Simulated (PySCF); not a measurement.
Choosing a molecule for a target property.

Each SMILES stands for a single optimised conformer of the isolated species, non-relativistic unless stated. Electronic properties by PySCF.

The conformers computed, where there is a choice (atom-mapped SMILES and torsion angles):
- `[CH3:1]/[CH:2]=[CH:3]/[O:4][SiH2:5][c:6]1[cH:7][cH:8][cH:9][s:10]1`: C2–C3–O4–Si5 0°, C3–O4–Si5–C6 -179°, O4–Si5–C6–C7 -1°
- `[CH3:1][O:2][c:3]1[cH:4][cH:5][cH:6][cH:7][n+:8]1[CH3:9]`: C1–O2–C3–C4 0°
- `[CH3:1][CH:2]([CH3:3])[CH2:4][C@:5]([CH3:6])([F:7])[C:8](=[O:9])[Cl:10]`: C1–C2–C4–C5 -169°, C2–C4–C5–C6 167°, C4–C5–C8–O9 130°
- `[CH3:1][S:2][c:3]1[cH:4][n:5][c:6]([CH3:7])[p:8][cH:9]1`: C1–S2–C3–C4 10°
- `[SiH3:1][NH:2][c:3]1[cH:4][cH:5][n:6][n:7][cH:8]1`: Si1–N2–C3–C4 179°
- `[CH2:1]=[CH:2][P:3]([CH2:4][C:5]#[N:6])[c:7]1[cH:8][cH:9][s:10][cH:11]1`: C1–C2–P3–C4 -29°, C2–P3–C4–C5 -161°, C2–P3–C7–C8 -164°
- `[CH2:1]=[C:2]1[CH:3]=[CH:4]/[C:5]1=[CH:6]\[S:7][SiH2:8][O:9][CH3:10]`: C5–C6–S7–Si8 -11°, C6–S7–Si8–O9 -177°, S7–Si8–O9–C10 50°

(1) Wanted: smallest rotational constant above 0.9 GHz (GFN2-xTB) and HOMO–LUMO gap below 7 eV (PBE0/pcSseg-1), at GFN2-xTB geometries. Which candidate meets both?
A. `c1c(cpc(C)n1)SC`
B. `c1c[n+](C)c(OC)cc1`
C. `C/C=C/O[SiH2]c1cccs1`
D. `C[C@](CC(C)C)(C(=O)Cl)F`
E. `c1cc(N[SiH3])cnn1`

(2) Wanted: HOMO energy below -8 eV (PBE0/pcSseg-1) and dipole moment above 2 D (PBE0/pcSseg-1), at GFN2-xTB geometries. Which candidate meets both?
A. `CC(C)C[C@](C)(F)C(=O)Cl`
B. `CSc1cnc(C)pc1`
C. `C=C1C=C/C1=C\S[SiH2]OC`
D. `C/C=C/O[SiH2]c1cccs1`
E. `C=CP(CC#N)c1ccsc1`

## Answers

(1) B. Computed values:
```
                species  smallest rotational constant  HOMO–LUMO gap
   C/C=C/O[SiH2]c1cccs1                     0.355 GHz        5.98 eV
        c1c(cpc(C)n1)SC                     0.568 GHz        4.56 eV
C[C@](CC(C)C)(C(=O)Cl)F                     0.734 GHz        7.37 eV
      c1cc(N[SiH3])cnn1                     0.862 GHz        5.44 eV
     c1c[n+](C)c(OC)cc1                     1.005 GHz        5.76 eV
```

(2) A. Computed values:
| species | HOMO energy | dipole moment |
| --- | --- | --- |
| CC(C)C[C@](C)(F)C(=O)Cl | -8.61 eV | 3.12 D |
| C=CP(CC#N)c1ccsc1 | -6.98 eV | 3.87 D |
| C/C=C/O[SiH2]c1cccs1 | -6.69 eV | 0.55 D |
| CSc1cnc(C)pc1 | -6.43 eV | 1.66 D |
| C=C1C=C/C1=C\S[SiH2]OC | -6.17 eV | 1.31 D |

Time and hardware: 7 timed runs behind this (PBE0/pcSseg-1 NMR shielding; inputs of 15 to 22 atoms) took 61 s to 2.8 min of wall time each (median 88 s), on one thread of various Arm Neoverse and Intel Xeon processors (where recorded). Some hosts were shared with other jobs, which can slow a run.
